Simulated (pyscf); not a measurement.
Structures and frequencies: ωB97X-D3(BJ)/def2-SVP in PySCF.

Task: Estimate by transition-state theory the rate constant of Cl–BiH₂ + Cl–SbH–Cl → BiH₃ + Cl–Sb(Cl)–Cl (singlet surface; Bi–Cl, H–Sb broken, Bi–H, Cl–Sb formed) at 298 K, with ωB97M-D3(BJ)/def2-TZVP energies (ideal gas, 1 atm, RRHO with modes under 100 cm⁻¹ raised to 100, one conformer, R ln 2 for chiral ones without a mode under 150 cm⁻¹; no tunnelling).

Result: The electronic barrier is 18.7 kcal/mol and the thermal terms add +12.9, so ΔG‡ = 31.5 kcal/mol. With k_BT/h = 6.21e+12 s⁻¹ and RT = 0.592 kcal/mol, and a volume of 4.06e-20 cm³ per molecule at 1 atm, k = 2.0e-30 cm³ molecule⁻¹ s⁻¹. Wigner's tunnelling factor for 129i cm⁻¹ would be 1.02. A shift of 1 kcal/mol in the barrier changes k by a factor 5.4. On the reactant side the descent ends in a bound adduct, 11.6 kcal/mol under the separated species and 22.5 kcal/mol under the saddle at ωB97X-D3(BJ)/def2-TZVP. On the product side the descent ends in an adduct with a Bi–Sb, H–Sb contact, 12.8 kcal/mol over the separated species and 1.4 kcal/mol under the saddle at ωB97X-D3(BJ)/def2-TZVP. What is counted as broken (H–Sb) persists as a longer contact in the product adduct; parting that adduct is a step of its own. At ωB97X-D3(BJ)/def2-TZVP the barrier from the zero used here is only 10.9 kcal/mol, against 18.7 at ωB97M-D3(BJ). This is an unusually wide gap for two such closely related functionals, and it leaves k uncertain by several orders of magnitude. This is the saddle that the search found; another between the same sides may lie lower. Elements past Kr carry the def2 core potentials, without spin-orbit coupling.
